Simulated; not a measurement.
Coupled-cluster diagnostics for Cu(NH3)(SMe) (CH6CuNS).

Geometry of the singlet (PBE0-D4/def2-SVP):

Cartesian coordinates in Å:
```
Cu -0.469 -0.373 0.622
N -1.150 0.782 2.054
H -1.790 1.498 1.706
H -0.402 1.270 2.550
H -1.664 0.244 2.753
S 0.230 -1.707 -0.893
C 1.157 -0.594 -2.006
H 0.519 0.187 -2.450
H 1.561 -1.200 -2.832
H 2.008 -0.107 -1.505
```

Correlated methods freeze 16 core orbitals.

Problem. Estimate the CCSD(T) correlation energy, the shares of MP2 and (T), T1 and the reference's ⟨S²⟩ for: charge 0, singlet, own geometry in def2-TZVP; and the rough time on 4 threads of Intel Xeon Platinum 8259CL on a shared host.

Solution. 
| state | basis | correlation (eV) | MP2 share (%) | (T) share (%) | T1 | ⟨S²⟩ (pure) | wall time |
| --- | --- | --- | --- | --- | --- | --- | --- |
| charge 0, singlet, own geometry | def2-TZVP | -28.337 | 98.4 | 3.9 | 0.023 | 0.00 (0.00) | 29 s |
Customary marks for T1 are 0.02 (closed shells), 0.045 (open shells) and about 0.05 (3d metals). T1 exceeds 0.02 in 1 of 1 rows and 0.045 in 0; the higher it lies, the less the single-reference result can be trusted.
